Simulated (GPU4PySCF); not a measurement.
Cu(hfac)(CO) (C₆HCuF₆O₃), SMILES [O+]#[C-]->[Cu]1[O]C(=CC(=[O]->1)C(F)(F)F)C(F)(F)F, multiplicity 1.

Geometry: B3LYP-D3(BJ)/def2-TZVP. The multiplicity is an assumed one; other spin states were not compared. The isomer is the one that the SMILES or the coordinates give; other isomers of the formula were not compared. The values are those of a single conformer.

These are PBE/def2-TZVPD run with GPU4PySCF values and carry that method's errors.

**Question.** Estimate the frontier levels, gap, dipole moment and polarisability. (Estimate from the structure and the level; the computed values follow.)

**Answer.** 
The highest occupied level is -6.38 eV and the lowest empty level is -3.53 eV. The orbital gap is 2.85 eV, the dipole moment is 2.36 D and the quadrupole, principal values (traceless, Buckingham form, about the centre of nuclear charge) is -15.24, 4.57, 10.67 D·Å. The mean static polarisability comes out as 121.0 bohr³ (17.93 Å³) and the polarisability, principal values is 76.9, 126.5, 159.6 bohr³.
